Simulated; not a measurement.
C₄H₁₂Ge (`C[CH2][GeH2][CH2]C`): the same geometry under several functionals.

```yaml
crystal:
  periodic: [false, false, false]
  atoms:
    - {symbol: C, position_ang: [0.152100, 0.679892, -2.052869]}
    - {symbol: C, position_ang: [1.038572, 0.928272, -0.840065]}
    - {symbol: Ge, position_ang: [1.138144, -0.617439, 0.367070]}
    - {symbol: C, position_ang: [-0.658527, -1.135285, 0.967174]}
    - {symbol: C, position_ang: [-1.405316, -0.001937, 1.657209]}
    - {symbol: H, position_ang: [0.120956, 1.550195, -2.714482]}
    - {symbol: H, position_ang: [0.510191, -0.167199, -2.644426]}
    - {symbol: H, position_ang: [-0.878055, 0.458403, -1.760468]}
    - {symbol: H, position_ang: [2.057146, 1.178153, -1.149441]}
    - {symbol: H, position_ang: [0.673815, 1.783138, -0.263077]}
    - {symbol: H, position_ang: [2.005373, -0.264729, 1.596823]}
    - {symbol: H, position_ang: [1.802668, -1.800700, -0.372598]}
    - {symbol: H, position_ang: [-1.215220, -1.490589, 0.095043]}
    - {symbol: H, position_ang: [-0.553985, -1.994011, 1.635978]}
    - {symbol: H, position_ang: [-2.398000, -0.317451, 1.990624]}
    - {symbol: H, position_ang: [-1.544436, 0.853666, 0.990617]}
    - {symbol: H, position_ang: [-0.864429, 0.357420, 2.536988]}
basis:
  gaussian: {orbitals: def2-TZVPP}
hamiltonian: {xc: {name: BHLYP}, dispersion: d4}
output: {orbitals: {seedname: orbitals}}
```

```sh
$ dft run in.yaml --threads 4 --pin off --events-out ev --progress --plain --max-ram 11315MiB
```

Shortened log:

```
Functional definition: BHLYP
2052 factors; their error is unknown
mean field evaluation 1: about -60850.4940 eV, gradient 6.5e1 eV
mean field evaluation 2: about -60850.9440 eV, gradient 6.2e1 eV
mean field evaluation 4: about -60860.0473 eV, gradient 1.8e0 eV
mean field evaluation 8: about -60860.0501 eV, gradient 7.9e-2 eV
mean field evaluation 16: about -60860.5921 eV, gradient 2.7e-5 eV
mean field -60860.59205088 eV, -2236.5855050787 hartree, gradient 2.7e-5 eV, S^2 0.000000; 0 other end points of the search recorded, 0 dependent functions left out
reference -60860.59227854 eV, -2236.5855134454 hartree; 34, 34 occupied and 306, 306 virtual orbitals, 2052 factors
Total energy: -60861.00653274 eV, -2236.6007370064 hartree
```

It took 7 s on 4 threads of an Arm Neoverse V2 on a shared host, with 1.2 GiB of host memory at the peak.

With the line `hamiltonian: {xc: hse06, dispersion: d4}` (abridged; 7 s):

```
Functional definition: HSE06
mean field evaluation 16: about -60851.1427 eV, gradient 2.3e-5 eV
mean field -60851.14267640 eV, -2236.2382469718 hartree, gradient 2.3e-5 eV, S^2 0.000000
Total energy: -60851.41873230 eV, -2236.2483918390 hartree
```

Changing it to `hamiltonian: {xc: pbe0, dispersion: d4}` (abridged; 6.5 s):

```
Functional definition: PBE0
mean field evaluation 16: about -60851.4262 eV, gradient 2.2e-5 eV
mean field -60851.42617786 eV, -2236.2486654581 hartree, gradient 2.2e-5 eV, S^2 0.000000
Total energy: -60851.72252109 eV, -2236.2595558710 hartree
```

With the line `hamiltonian: {xc: {name: wB97X-V}}` (abridged; 15 s):

```
Functional definition: wB97X-V
mean field evaluation 16: about -60857.7591 eV, gradient 2.4e-5 eV
mean field -60857.75913380 eV, -2236.4813972963 hartree, gradient 2.4e-5 eV, S^2 0.000000
Total energy: -60857.75913139 eV, -2236.4813972077 hartree
```

The same input with `hamiltonian: {xc: {name: PBE-QIDH}}` (abridged; 13 s):

```
Functional definition: PBE-QIDH
mean field evaluation 16: about -60832.0686 eV, gradient 4.6e-5 eV
mean field -60832.06859761 eV, -2235.5372875050 hartree, gradient 1.9e-6 eV, S^2 0.000000
13 core orbitals not correlated: weight in the atoms' cores, before any rotation towards them, 1.000 or more for the frozen orbitals, at most 0.000 for the correlated occupied ones
second order -30.07227568 eV of doubles, -0.00000000 eV of singles
Total energy: -60842.09270509 eV, -2235.9056666603 hartree
```

Changing it to `hamiltonian: {xc: {name: r2SCANh}, dispersion: d4}` (abridged; 10 s):

```
Functional definition: r2SCANh
mean field evaluation 16: about -60860.6426 eV, gradient 9.5e-5 eV
mean field -60860.64261623 eV, -2236.5873633213 hartree, gradient 1.2e-5 eV, S^2 0.000000
Total energy: -60860.73984276 eV, -2236.5909363301 hartree
```

HSE06 is the plane-wave form, built on full-range PBE exchange.
